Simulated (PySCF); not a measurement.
Species: C₅H₈GeO.
Structure used (GFN2-xTB), in Å, numbered top down from 1:
```
atom  x, y, z in Å
C1     3.1708    0.6576   -0.5059
C2     1.9394    0.0167   -0.1021
C3     0.9186   -0.5218    0.2500
Ge4   -0.7130   -1.3513    0.7389
C5    -2.2113   -0.6147   -0.3866
C6    -2.2698    0.8771   -0.4991
O7    -2.9893   -1.3585   -0.9232
H8     3.5526    0.1898   -1.4129
H9     3.9162    0.5611    0.2830
H10    2.9951    1.7156   -0.6995
H11   -0.6008   -2.8352    0.5614
H12   -0.9251   -1.0541    2.2014
H13   -2.3533    1.2999    0.5020
H14   -3.1060    1.2020   -1.1149
H15   -1.3285    1.2239   -0.9255
```

The closed-shell ground state was solved at several levels (PySCF, density fitting, gas phase). Relativistic effects, spin–orbit coupling among them, are left out although an element past zinc is present.

| level | basis functions | HOMO (eV) | LUMO (eV) | gap (eV) | dipole (D) |
| --- | --- | --- | --- | --- | --- |
| B3LYP/pcJ-1 (pcSseg-1 on Ge) | 283 | -6.53 | -1.23 | 5.30 | 3.31 |
| PBE0/pcSseg-1 | 183 | -6.75 | -1.00 | 5.75 | 3.33 |

(1) What might PBE0/def2-SVPD (225 basis functions) give for the same quantities?

(2) Over all these levels, which gives the widest orbital gap and which the narrowest?

(3) How far do the dipole and the HOMO energy spread over the levels?

Results:

(1) HOMO -6.81 eV, LUMO -1.11 eV, gap 5.70 eV, dipole 3.46 D.

(2) PBE0/pcSseg-1 (global hybrid, 25 % exact exchange) has the widest, 5.75 eV, and B3LYP/pcJ-1 (pcSseg-1 on Ge) (global hybrid, 20 % exact exchange) the narrowest, 5.30 eV. Functional and basis both differ between the two, so the spread mixes both effects.

(3) The dipole runs from 3.31 to 3.46 D (mean 3.37 D) and the HOMO from -6.81 to -6.53 eV.

One conformer stands for the species.

Cost: 3 timed runs behind this (inputs of 15 atoms) took 21 s to 2.4 min of wall time each, on one thread of Arm Neoverse N1 or Arm Neoverse V2. For example: PBE0/pcSseg-1 NMR shielding, 21 s; TDDFT PBE0/def2-SVPD, 31 s. Each time covers all that its run computed. The hosts were shared with other jobs, which can slow a run.
